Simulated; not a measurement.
Geometry (Å), basis def2-TZVPPD:
```xyz
2

B      0.00000     0.00000    -1.53551
Br     0.00000     0.00000     0.21936
```

Output of a run of the program:

```
Functional definition: HF
integrals: 0.09 GiB planned
594 factors; integrals over basis functions are off by at most 8.9e-4 eV
mean field: 0.23 GiB planned
mean field evaluation 1: about -70668.5032 eV, gradient 7.7e0 eV
mean field evaluation 2: about -70668.5638 eV, gradient 7.9e0 eV
mean field evaluation 4: about -70668.8918 eV, gradient 1.6e0 eV
mean field evaluation 8: about -70668.9092 eV, gradient 1.5e-1 eV
mean field evaluation 16: about -70668.7673 eV, gradient 3.5e0 eV
mean field -70668.90939105 eV, -2597.0345190140 hartree, gradient 2.1e-6 eV, S^2 0.000000; 0 other end points of the search recorded, 0 dependent functions left out; unrestricted orbitals would lower it
15 core orbitals not correlated
reference -70668.90939105 eV, -2597.0345190140 hartree; 5, 5 occupied and 74, 74 virtual orbitals, 594 factors
second order -6.36567566 eV of doubles, -0.00000000 eV of singles
coupled cluster: 0.17 GiB planned
cycle   1  -6.79878566 eV  change   -4.3e-1 eV  update   7.9e-2
cycle   2  -7.03724039 eV  change   -2.4e-1 eV  update   3.1e-2
cycle   3  -7.11191823 eV  change   -7.5e-2 eV  update   1.7e-2
cycle   4  -7.10584454 eV  change    6.1e-3 eV  update   4.7e-3
cycle   5  -7.10641043 eV  change   -5.7e-4 eV  update   1.3e-3
cycle   6  -7.10673012 eV  change   -3.2e-4 eV  update   4.5e-4
cycle   7  -7.10674213 eV  change   -1.2e-5 eV  update   1.1e-4
cycle   8  -7.10679340 eV  change   -5.1e-5 eV  update   3.5e-5
cycle   9  -7.10679210 eV  change    1.3e-6 eV  update   1.0e-5
perturbative correction -0.34154324 eV, -0.0125514827 hartree
Total energy: -70676.35772640 eV, -2597.3082402893 hartree
```

Problem. Write an input that produces this run.

Solution. One answer among several that fit: 
Input:
```yaml
crystal:
  periodic: [false, false, false]
  atoms:
    - {symbol: B, position_ang: [-0.00000000, -0.00000000, -1.53551455]}
    - {symbol: Br, position_ang: [0.00000000, 0.00000000, 0.21935922]}
basis:
  gaussian:
    orbitals: def2-TZVPPD.json
magnetization: {spin_polarized: false}
correlation: {method: ccsd_t, electrons: outside_noble_gas}
```
A basis named .json is the Basis Set Exchange file of that set.

This state (charge 0, singlet) is run at the relaxed geometry of the species with charge 1 and multiplicity 2.
